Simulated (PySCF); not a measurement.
Job file and geometry (Å, from GFN2-xTB) of an NMR shielding run on `O=[C]1CC(F)=[CH][GeH2]1`, C4H5FGeO, PySCF 2.14.0, density-fitted response routines, GIAO PBE0/pcSseg-1 NMR shielding, non-relativistic, gas phase; density fitting, a coarse starting grid and PySCF grid level 2 are the driver's defaults:

```
$ OMP_NUM_THREADS=1 python probes_run.py task.json out

{"job": {"kind": "nmr", "xc": "PBE0", "basis": "pcSseg-1"}, "charge": 0, "multiplicity": 1}
O      0.904299    -2.403320     0.004822
C      0.498558    -1.275120     0.000762
C     -0.970005    -0.909017     0.051451
C     -1.127460     0.577336     0.031673
F     -2.409491     0.997228     0.074604
C     -0.108490     1.424437    -0.023539
Ge     1.561134     0.436431    -0.070552
H     -1.490338    -1.363124    -0.797732
H     -1.422319    -1.332571     0.953679
H     -0.272622     2.488058    -0.035950
H      2.465036     0.700865     1.099338
H      2.372897     0.658111    -1.314582
```

Question: Write the output of this run.

Answer: 
```
coarse grid: 50976 points
cycle   1  E = -2406.4005776231  dE =  4.792e-01  |g| = 1.209e+00  |ddm| = 3.462e+00
cycle   2  E = -2405.8518552756  dE =  5.487e-01  |g| = 2.044e+00  |ddm| = 2.506e+00
cycle   3  E = -2406.5573198276  dE = -7.055e-01  |g| = 4.256e-01  |ddm| = 2.088e+00
cycle   4  E = -2406.5885233720  dE = -3.120e-02  |g| = 1.012e-01  |ddm| = 3.499e-01
cycle   5  E = -2406.5899076299  dE = -1.384e-03  |g| = 2.711e-02  |ddm| = 7.658e-02
cycle   6  E = -2406.5900510976  dE = -1.435e-04  |g| = 1.167e-02  |ddm| = 2.632e-02
cycle   7  E = -2406.5900810181  dE = -2.992e-05  |g| = 2.724e-03  |ddm| = 1.181e-02
cycle   8  E = -2406.5900824478  dE = -1.430e-06  |g| = 9.708e-04  |ddm| = 2.650e-03
final grid: 107544 points
cycle   9  E = -2406.5900581864  dE =  3.642e-07  |g| = 1.766e-03  |ddm| = 2.949e-03
cycle  10  E = -2406.5900566510  dE =  1.535e-06  |g| = 3.386e-03  |ddm| = 3.790e-03
cycle  11  E = -2406.5900587570  dE = -2.106e-06  |g| = 3.159e-04  |ddm| = 2.557e-03
cycle  12  E = -2406.5900587753  dE = -1.829e-08  |g| = 3.208e-05  |ddm| = 2.187e-04
cycle  13  E = -2406.5900587755  dE = -2.015e-10  |g| = 7.750e-06  |ddm| = 3.592e-05
converged SCF energy = -2406.5900587755

GIAO shielding tensors (ppm)
atom      isotropic    diamagn.    paramagn.     s11        s22        s33       span
  0 O     -513.249     397.943    -911.192  -1408.273   -487.761    356.287   1764.560
  1 C      -53.664     251.321    -304.985   -139.236    -90.275     68.519    207.755
  2 C      136.975     254.482    -117.507    124.546    126.857    159.523     34.977
  3 C        9.317     252.392    -243.074   -105.724     58.181     75.495    181.218
  4 F      233.446     474.828    -241.382    104.088    254.966    341.284    237.197
  5 C       83.399     261.345    -177.946     -9.490     97.637    162.051    171.541
  6 Ge    1511.707    2754.289   -1242.582   1421.752   1426.013   1687.355    265.603
  7 H       28.685      29.141      -0.456     25.536     27.679     32.840      7.305
  8 H       28.687      29.149      -0.462     25.537     27.683     32.840      7.303
  9 H       25.893      30.408      -4.515     23.828     25.847     28.005      4.177
 10 H       27.074      28.134      -1.060     21.076     21.741     38.405     17.329
 11 H       27.073      28.131      -1.058     21.077     21.739     38.404     17.327
```

Relativistic effects, spin–orbit coupling among them, are left out; they matter for Ge and for the light atoms bonded to it.

Size and cost of the density-fitted run: 168 basis functions, 43 s wall time on 1 thread of an Arm Neoverse N1, shared host; peak memory 0.71 GiB.
